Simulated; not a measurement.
Program: an electronic-structure code.

Input:

```yaml
crystal:
  periodic: [false, false, false]
  atoms:
    - { symbol: C, position_ang: [-0.768114, -1.219353, 1.854415] }
    - { symbol: Al, position_ang: [0.626083, -1.032725, 0.504828] }
    - { symbol: Cl, position_ang: [2.224057, -2.450821, 0.417897] }
    - { symbol: C, position_ang: [0.821748, 0.471482, -0.737085] }
    - { symbol: "N", position_ang: [0.044832, -0.686108, -1.382037] }
    - { symbol: Si, position_ang: [-0.104217, 2.071499, -0.547302] }
    - { symbol: H, position_ang: [-1.597943, -0.523878, 1.683325] }
    - { symbol: H, position_ang: [-0.374426, -1.016601, 2.857375] }
    - { symbol: H, position_ang: [-1.175558, -2.236465, 1.869048] }
    - { symbol: H, position_ang: [1.790032, 0.581783, -1.228215] }
    - { symbol: H, position_ang: [0.536768, -1.108954, -2.163508] }
    - { symbol: H, position_ang: [-0.900515, -0.45711, -1.675394] }
    - { symbol: H, position_ang: [-0.388201, 2.778431, -1.83726] }
    - { symbol: H, position_ang: [0.674745, 2.984374, 0.332434] }
    - { symbol: H, position_ang: [-1.431191, 1.793745, 0.080679] }
basis:
  gaussian: { orbitals: "6-31G*" }
hamiltonian:
  xc: pbe0
  dispersion: d4
neb:
  order_check: false
  images: 7
  f_tol: 0.2
  max_iterations: 8
  initial_path: idpp
  final_atoms:
    - { symbol: C, position_ang: [-0.11365644, -1.10776296, 2.50156534] }
    - { symbol: Al, position_ang: [-0.15246484, -1.08785965, 0.5547813] }
    - { symbol: Cl, position_ang: [-1.23817921, -2.60997743, -0.4514376] }
    - { symbol: C, position_ang: [0.63889112, 0.25108034, -0.64195264] }
    - { symbol: "N", position_ang: [1.05633717, -0.36903918, -1.91463587] }
    - { symbol: Si, position_ang: [-0.51343753, 1.73527267, -0.86136795] }
    - { symbol: H, position_ang: [0.38487868, -0.22590725, 2.91851088] }
    - { symbol: H, position_ang: [0.41135556, -1.99698048, 2.8723676] }
    - { symbol: H, position_ang: [-1.13046471, -1.14906194, 2.91058462] }
    - { symbol: H, position_ang: [1.53555743, 0.59673992, -0.10256758] }
    - { symbol: H, position_ang: [1.35378204, 0.33610529, -2.58695793] }
    - { symbol: H, position_ang: [0.27852744, -0.86607608, -2.34017624] }
    - { symbol: H, position_ang: [0.09643514, 2.73808902, -1.78643187] }
    - { symbol: H, position_ang: [-0.83106959, 2.41296787, 0.43506464] }
    - { symbol: H, position_ang: [4.20160772, 7.29170885, 4.52185329] }
```

Launched with:

```bash
$ dft run input.yaml --threads 2 --pin off --max-ram 3072MiB --backend cpu --events-out ev --progress --plain --runs-dir out
```

Task: What happens when this is run, and what is wrong with the input?

Result: One atom of the last end point was typed 6 Å (or 6 cell lengths) along each axis away from where it belongs. The program accepted the input, but its numbers aren't properties of this system. The run was cut off at its time limit.

```
NEB end point (image 0): max|allowed force component| = 9.578e-3 eV/Å (the criterion of neb.relax_end_points is 4.000e-2)
WARN: NEB end point (image 8): max|allowed force component| = 5.556e-1 eV/Å (the criterion of neb.relax_end_points is 4.000e-2). That is over neb.f_tol: it is no minimum, so the barrier can be far off. Relax it first
NEB iter   1: max|band force component| = 1.554e0 eV/Å  barrier→ = 7.3021 eV  barrier← = 0.3554 eV  Δτ_max = 0.2000 Å  (413 SCF iters)
NEB iter   2: max|band force component| = 1.801e0 eV/Å  barrier→ = 7.0192 eV  barrier← = 0.0725 eV  Δτ_max = 0.2000 Å  (229 SCF iters)
NEB iter   3: max|band force component| = 1.625e0 eV/Å  barrier→ = 6.9487 eV  barrier← = 0.0019 eV  Δτ_max = 0.2000 Å  (227 SCF iters)
NEB iter   4: max|band force component| = 7.110e-1 eV/Å  barrier→ = 6.9467 eV  barrier← = 0.0000 eV  Δτ_max = 0.2000 Å  (225 SCF iters)
Error: SIGTERM received: run cancelled behind 319 evaluations of the mean field
```

Time and hardware: the PBE0-D4/6-31G* path search behind this (15 atoms in its input) was stopped at its time limit after 90 s of wall time on 2 threads of Intel Xeon 6975P-C (Granite Rapids), with a peak memory of 0.35 GiB. The host was shared, so the time is rough. The program was a development build.
